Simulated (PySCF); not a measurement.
Species: C₉H₁₈.
Structure used (PBE0-D3(BJ)/def2-SVP), in Å, numbered top down from 1:
```
atom  x, y, z in Å
C1     1.8827    0.5259   -1.4626
C2     1.3594   -0.0610   -0.1482
C3     2.3059    0.3499    0.9834
C4     1.3483   -1.5885   -0.2521
C5    -0.0469    0.5167    0.1327
C6    -0.7303    0.0701    1.4318
C7    -2.1848    0.4712    1.2187
C8    -2.4508    0.0556   -0.2293
C9    -1.1129    0.2730   -0.9646
H10    1.8902    1.6274   -1.4286
H11    1.2634    0.2205   -2.3196
H12    2.9130    0.1890   -1.6598
H13    2.0001   -0.0853    1.9470
H14    3.3335    0.0105    0.7772
H15    2.3315    1.4454    1.1007
H16    1.0453   -2.0618    0.6942
H17    2.3555   -1.9608   -0.4969
H18    0.6678   -1.9439   -1.0411
H19    0.0914    1.6109    0.2155
H20   -0.6637   -1.0257    1.5466
H21   -0.2827    0.5196    2.3307
H22   -2.8793    0.0101    1.9375
H23   -2.2854    1.5650    1.3267
H24   -2.7267   -1.0111   -0.2569
H25   -3.2860    0.6069   -0.6868
H26   -1.1613    1.1276   -1.6559
H27   -0.8619   -0.6029   -1.5820
```

Computed, not measured: PySCF, TDDFT PBE0/def2-SVPD, vertical, gas phase, core orbitals frozen in the response.

Frontier orbitals with the atoms that hold most of them (Löwdin shares over 4%, at most four atoms; ? is withheld):

```json
{"orbital": "LUMO+2", "ε (eV)": "1.19", "atoms": "C7 12%, H23 10%, H25 8%, C8 8%"}
{"orbital": "LUMO+1", "ε (eV)": "1.17", "atoms": "H24 11%, H19 10%, H20 8%, H10 6%"}
{"orbital": "LUMO", "ε (eV)": "?", "atoms": "?"}
{"orbital": "HOMO", "ε (eV)": "-8.41", "atoms": "?"}
{"orbital": "HOMO-1", "ε (eV)": "-8.57", "atoms": "C5 20%, C2 19%, C1 12%, C6 11%"}
{"orbital": "HOMO-2", "ε (eV)": "-8.59", "atoms": "C3 15%, C2 14%, C9 14%, C5 13%"}
{"orbital": "HOMO-3", "ε (eV)": "-8.87", "atoms": "C7 16%, C8 14%, C6 12%, H23 10%"}
```

Q: Which atoms hold the LUMO, and with what shares?

A: C3 (bonded to C and 3 H) 7%; C4 (bonded to C and 3 H) 7%; C1 (bonded to C and 3 H) 7%; C9 (bonded to 2 C and 2 H) 5%.

Q: Which atoms hold the HOMO, and with what shares?

A: C5 (bonded to 3 C and H) 18%; C9 (bonded to 2 C and 2 H) 12%; H19 (bonded to C) 11%; C2 (bonded to 4 C) 11%. By element: carbon 41% or more, hydrogen 11% or more.

Q: What is the LUMO energy, and the HOMO–LUMO gap?

A: ε(LUMO) = 0.63 eV; the gap is 9.04 eV (0.3322 hartree).

Q: The HOMO–LUMO gap is 9.04 eV. Where does the response calculation put the lowest singlet, and from which orbitals?

A: S1 is at 7.98 eV (f = 0.015), 1.06 eV below the gap, made of HOMO→LUMO (96%). 

Next come S2 at 8.16 eV (f 0.038), HOMO-1→LUMO (94%); S3 at 8.17 eV (f 0.018), HOMO-2→LUMO (94%); S4 at 8.42 eV (f 0.010), HOMO-3→LUMO (76%); S5 at 8.50 eV (f 0.0056), HOMO→LUMO+1 (87%), HOMO→LUMO+2 (9%).

On one thread, x86-64 server, on a shared host, this took 18 min of wall time.

One conformer stands for the species.
